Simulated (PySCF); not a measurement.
Method: B3LYP-D3(BJ)/def2-TZVP // BP86-D3(BJ)/def2-SVP (PySCF). Isolated molecules, 0 K electronic values unless said otherwise. One relaxed conformer stands for a flexible species; it need not be the lowest. B3LYP has the VWN-RPA correlation part, as in Gaussian. 

Reference species: [Zn(OH)2] (neutral, multiplicity 1).

| Item | Result |
|---|---|
| mean distance from the central atom to its bonded neighbours | 1.779 Å |
| LUMO | -1.52 eV |
| charge on the central atom (meta-Löwdin) | 1.28 e |
| coordination number | 2 |

Changed species: [Zn(N(CH3)2)2] (2 of 2 OH replaced by N(CH3)2; the reference has 0 of 2 OH replaced by N(CH3)2).

Task: Predict the effect on the mean distance from the central atom to its bonded neighbours, LUMO, charge on the central atom (meta-Löwdin) and coordination number.

Result: the mean distance from the central atom to its bonded neighbours rises by 0.035 Å, to 1.814 Å; the LUMO rises by 0.97 eV, to -0.55 eV; the charge on the central atom (meta-Löwdin) falls by 0.16 e, to 1.12 e; the coordination number hardly moves.
